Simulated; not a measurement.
Cost and result for the atomization energy of C3H10B2, SMILES `BCB(C)C` (15 atoms, 14 bonds).

Cartesian coordinates in Å:
```
B -1.149 -1.711 0.315
C -0.084 -0.852 1.027
B 0.261 0.326 0.024
C 1.641 0.320 -0.715
C -0.768 1.477 -0.232
H -2.292 -1.353 0.274
H -0.850 -2.719 -0.261
H 0.815 -1.410 1.295
H -0.540 -0.365 1.898
H 2.381 0.720 -0.005
H 1.683 0.957 -1.602
H 1.991 -0.684 -0.969
H -1.592 1.537 0.482
H -0.283 2.455 -0.308
H -1.212 1.300 -1.223
```

Total charge 0; spin multiplicity 1. The geometry is a stationary point of PBE0-D4/def2-TZVP. It is one conformer, not always the lowest. Program: an electronic-structure code. All runs use 4 threads of an Arm Neoverse V1 on a shared host. Times are those of one run each, without the atoms' runs, and a repeat can differ threefold. Electronic energies, without spin–orbit coupling; frozen cores. CCSD(T)/CBS adds CCSD(T) − MP2 in def2-TZVPP to the MP2 limit, and its time is that of the two runs behind it. T1 = 0.011. B3LYP takes the VWN-RPA correlation (the form of Gaussian; ORCA's B3LYP/G).

CCSD(T)/CBS is a level of theory with its own doubt, some kJ/mol a heavy atom from the limit and from the frozen cores, so smaller differences don't rank the functionals.

```json
{"level": "PBE-D4/def2-TZVPP (with forces)", "functions": "295", "atomization (kcal/mol)": "1398.0", "difference from CCSD(T)/CBS": "25.5", "per bond": "1.8"}
{"level": "B3LYP-D4/def2-TZVPP (with forces)", "functions": "295", "atomization (kcal/mol)": "1383.6", "difference from CCSD(T)/CBS": "11.1", "per bond": "0.8"}
{"level": "ωB97X-V/def2-TZVPP", "functions": "295", "atomization (kcal/mol)": "1379.8", "difference from CCSD(T)/CBS": "7.3", "per bond": "0.5"}
{"level": "PBE0-D4/def2-TZVPP", "functions": "295", "atomization (kcal/mol)": "1388.0", "difference from CCSD(T)/CBS": "15.5", "per bond": "1.1"}
{"level": "CCSD(T)/CBS(def2)", "functions": "–", "atomization (kcal/mol)": "1372.5", "difference from CCSD(T)/CBS": "0.0", "per bond": "0.0"}
{"level": "CCSD(T)/def2-TZVPP", "functions": "295", "atomization (kcal/mol)": "1346.8", "difference from CCSD(T)/CBS": "-25.7", "per bond": "-1.8"}
{"level": "r2SCAN-D4/def2-TZVPP (with forces)", "functions": "295", "atomization (kcal/mol)": "1386.9", "difference from CCSD(T)/CBS": "14.4", "per bond": "1.0"}
{"level": "B2PLYP/def2-TZVPP", "functions": "295", "atomization (kcal/mol)": "1368.2", "difference from CCSD(T)/CBS": "-4.3", "per bond": "-0.3"}
{"level": "ωB97M-V/def2-TZVPP (with forces)", "functions": "295", "atomization (kcal/mol)": "1384.0", "difference from CCSD(T)/CBS": "11.5", "per bond": "0.8"}
{"level": "MP2/def2-QZVPP", "functions": "585", "atomization (kcal/mol)": "1374.3", "difference from CCSD(T)/CBS": "1.8", "per bond": "0.1"}
```

(1) Order the runs by time, with rough figures. (Estimate.)

Answers

(1) The calculation gave: PBE-D4/def2-TZVPP (with forces) 3 s; PBE0-D4/def2-TZVPP 3.4 s; r2SCAN-D4/def2-TZVPP (with forces) 5.5 s; B3LYP-D4/def2-TZVPP (with forces) 6 s; B2PLYP/def2-TZVPP 7 s; ωB97X-V/def2-TZVPP 9 s; ωB97M-V/def2-TZVPP (with forces) 14 s; MP2/def2-QZVPP 35 s; CCSD(T)/def2-TZVPP 15 min; CCSD(T)/CBS(def2) 15 min.

The D4 term adds +10.0 kcal/mol with B3LYP and +5.3 kcal/mol with PBE0; it sums over pairs of atoms, weighted by their polarisabilities, and B3LYP, whose exchange is more repulsive, gets the larger term. In def2-TZVPP, CCSD(T) changes the Hartree–Fock value by +269.4 kcal/mol (the triples alone add +13.4 kcal/mol) and MP2 changes it by +281.8 kcal/mol; breaking electron pairs costs correlation energy, which Hartree–Fock lacks. From PBE to PBE0 (25 % exact exchange), in def2-TZVPP and without D4, the atomization energy moves by −9.0 kcal/mol: exact exchange takes away binding that semilocal exchange gives to molecules.
